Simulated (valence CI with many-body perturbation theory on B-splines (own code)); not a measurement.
Questions on Rg CVI

Method: relativistic CI+MBPT: four valence electrons over a frozen Dirac-Fock core [He], a basis of 9 s, 9 p, 8 d, 6 f, 3 g, 1 h functions for each j, with the one-electron correlation potential Σ1, the two-electron term Σ2, the three-electron term Σ3, Breit, model QED; selected CI, second order for the rest, scaled by the run's own slope (own B-spline code, finite nucleus).

The last digits are not significant, and no measured levels were compared; by estimate large intervals hold to a few tenths of a per cent, small ones and those within an open d or f shell to about a per cent. The start configuration was taken from a lighter ion of the sequence.

Levels are named by their leading jj configuration (3d3/2^4 stands for four electrons in 3d with j = 3/2), which in mixed levels can hold well under half, so a name can repeat and another be missing.

Rates and lifetimes use the calculated energies. Strong lines usually hold to 10 to 20 %, long lifetimes can be off by a factor of two.

Task: What is the ground level?

Result: (2s^2 2p1/2^2) J=0, composition 67 % 2s2 2p2 3P + 33 % 2s2 2p2 1S.

Task: Name the longest-lived excited levels whose lifetime is computed, and their main decay.

Result: (2s 2p1/2^2 2p3/2) J=2 at 90440 × 10³ cm⁻¹ lives 8.52 ps, mostly by M2 to (2s^2 2p1/2^2) J=0; (2s^2 2p1/2 2p3/2) J=2 at 86095 × 10³ cm⁻¹ lives 4.65 ps, mostly by E2 to (2s^2 2p1/2^2) J=0.

Task: Where does the other parity begin?

Result: At (2s 2p1/2^2 2p3/2) J=2, 90440 × 10³ cm⁻¹.

Task: What is the ionisation energy?

Result: 51129 eV.

Task: How well does LS coupling describe the low levels?

Result: Among the lowest 20 levels the leading LS term, summed over configurations, holds 68 % on average. For single configurations the figures are 68 % in LS and 100 % in jj coupling. Terms mix most in the J = 1 level at 91761 × 10³ cm⁻¹, where the leading one holds 33 %.

Task: Among levels below 280440 × 10³ cm⁻¹, which E1 lines absorb most strongly from the ground level?

Result: to (2s^2 2p1/2 3d3/2) J=1 at 0.03737 nm, f = 0.764; to (2s 2p1/2^2 2p3/2) J=1 at 0.1090 nm, f = 0.596; to (2s 2p1/2^2 3p1/2) J=1 at 0.04081 nm, f = 0.278.

Task: What are the static dipole polarisabilities of the lowest levels?

Result: (2s^2 2p1/2^2) J=0 4.74e-06 bohr³, of which the core gives 2.37e-08.

Run time: the calculation behind this took 15 s on one thread of Arm Neoverse V2. The host was shared with other jobs.
